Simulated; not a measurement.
Sn+, 49 electrons, occupied as [Kr] 4d9 5s2 5p1 5d1 (not the ground configuration).

Method: scalar-relativistic Kohn-Sham, LDA (Slater exchange, Perdew-Wang correlation), spin-polarised, spherical densities, point nucleus; open shells are filled with parallel spins first (spin-orbit coupling, left out, can overturn this in heavy ions); computed with a radial shooting solver on a logarithmic mesh with Libxc functionals.

Energy parts (eV):
| part | energy |
|---|---|
| total | -167904.197 |
| kinetic | 175265.875 |
| electron-nucleus | -405306.408 |
| Hartree | 66453.501 |
| exchange-correlation | -4317.166 |

Orbitals (lengths in bohr, moments of r in powers of bohr):
orbital  occ.  eigenvalue (eV)     <r^2>      <r^4>
1s up       1        -28999.61  0.001145  3.416e-06
1s down     1        -28999.57  0.001145  3.416e-06
2s up       1        -4395.712   0.01860  0.0005942
2s down     1        -4395.420   0.01860  0.0005942
2p up       3        -3950.431   0.01468  0.0004268
2p down     3        -3950.187   0.01467  0.0004268
3s up       1        -863.3753    0.1321    0.02663
3s down     1        -863.1582    0.1321    0.02661
3p up       3        -717.8753    0.1327    0.02814
3p down     3        -717.6409    0.1326    0.02811
3d up       5        -493.2703    0.1176    0.02555
3d down     5        -492.9736    0.1176    0.02552
4s up       1        -152.4696    0.7510     0.8379
4s down     1        -151.5177    0.7508     0.8376
4p up       3        -108.0979    0.8822      1.201
4p down     3        -107.1400    0.8820      1.201
4d up       5         -43.5174     1.336      3.175
4d down     4         -42.5516     1.334      3.159
4f up       0          -1.6167     78.71      10610
4f down     0          -1.3433     113.9      21630
5s up       1         -23.2533     5.254      41.75
5s down     1         -22.1269     5.230      41.53
5p up       1         -14.5094     7.782      94.84
5p down     0         -13.3369     7.847      97.73
5d up       1          -5.1640     21.98      791.4
5d down     0          -4.2633     25.73       1122
6s up       0          -6.0049     31.14       1388
6s down     0          -5.3327     34.18       1689

The highest occupied level is 5d up at -5.164 eV. The configuration is held as typed, so some empty levels lie below it. Summed over all electrons, <r^2> = 61.43 bohr^2, which gives a Langevin (diamagnetic) susceptibility term of -48.7 x 10^-6 cm^3/mol. The density falls to 0.001 e/bohr^3 at r = 4.71 bohr.

Cost: the calculation behind this needed 0.29 s of wall time on one thread (processor not recorded).
